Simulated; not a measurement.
`C=C(N)S[SiH3]` + `CN[SiH2]F` → `CN([SiH3])[SiH2]F` + `C=C(N)S`  (ligand exchange at the Si–S bond)

Computed with an electronic-structure code on PBE0-D4/def2-TZVP structures; ΔE is electronic, products minus reactants. CBS: MP2 limit from def2 TZ/QZ plus the TZ coupled-cluster correction, frozen cores. DFT in def2-TZVPP. B3LYP here is the variant with VWN-RPA as its local correlation; programs differ in this. One conformer a species, not always the lowest.

| level | ΔE (kcal/mol) | difference from CCSD(T)/CBS |
| --- | --- | --- |
| PBE-D4 | 4.8 | 2.2 |
| r2SCAN-D4 | 3.5 | 0.9 |
| PBE0-D4 | 4.4 | 1.8 |
| B3LYP-D4 | 2.8 | 0.2 |
| ωB97X-V | 2.8 | 0.2 |
| ωB97M-V | 2.8 | 0.2 |
| B2PLYP | 2.6 | 0.0 |
| PBE | 5.0 | 2.4 |
| r2SCAN | 3.6 | 1.0 |
| PBE0 | 4.5 | 1.9 |
| B3LYP | 3.0 | 0.4 |
| HF/def2-TZVPP | 1.6 | -1.0 |
| MP2/def2-TZVPP | 2.4 | -0.2 |
| SCS-MP2/def2-TZVPP | 1.8 | -0.8 |
| CCSD/def2-TZVPP | 1.7 | -0.9 |
| CCSD(T)/def2-TZVPP | 2.0 | -0.6 |
| HF/def2-QZVPP | 1.3 | -1.3 |
| MP2/def2-QZVPP | 2.7 | 0.1 |
| SCS-MP2/def2-QZVPP | 2.1 | -0.5 |
| HF/CBS(def2) | 1.3 | -1.3 |
| MP2/CBS(def2) | 3.1 | 0.5 |
| CCSD/CBS(def2) | 2.4 | -0.2 |
| CCSD(T)/CBS | 2.6 | 0 |

Largest T1 diagnostic among the species: 0.012.

CCSD(T)/CBS has its own doubt, a few kJ/mol and more with outer-core shells, so smaller differences from it don't rank the levels.

Wall-clock times of runs on species here (9 to 13 atoms): PBE-D4/def2-TZVPP single point (4 runs), 2.1 to 3.2 s each; PBE0-D4/def2-TZVP vibrational analysis (3 runs), 2 to 3.2 min each. They ran on 2 to 4 threads of various AMD EPYC, Arm Neoverse and Intel Xeon processors. The hosts were shared, and the program was a development build.
